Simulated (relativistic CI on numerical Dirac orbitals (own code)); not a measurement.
Computed by Dirac-Coulomb-Breit CI, KLI orbitals optimised for each configuration, model QED, unscaled Slater integrals (own radial code, finite nucleus).

The strongest absorption lines from the ground level of an ion, among the configurations computed and to levels below about 6510 eV (vacuum wavelength in nm, gf): 0.26414 (0.15), 0.26550 (0.13), 0.26561 (0.12), 0.28929 (0.17), 0.28940 (0.29), 0.40971 (0.25), 1.2557 (1.6), 6.3178 (0.15).

**Question.** Which ion is it?
A. Hs LXXX
B. Hs LXXXII
C. Hs LXXVIII
D. Md LXXIII

**Answer.** A. Hs LXXX has 29 electrons and the ground level 3d¹⁰4s ²S1/2; the strongest line goes to 3d¹⁰4p ²P°3/2. The pattern of lines fixes the number of electrons, and along that sequence the line energies rise steadily with the charge (about as its square where n changes within one kind of shell, about linearly where n is kept but much faster in heavy ions where fine structure, which grows about as Z⁴, sets the gap, and irregularly where shells cross), which fixes Z. Configurations outside the model, such as inner-shell arrays, can give stronger lines. At this charge energies of transitions that change n are usually good to better than 1 %, and those within a shell (Δn = 0) to a few per cent.

LS names give the leading component of a level, which can be under half, so a name can repeat, a term be missing and a line seem to break the LS rules.

The calculation behind this took 1 s (wall time) on one thread (processor not recorded).
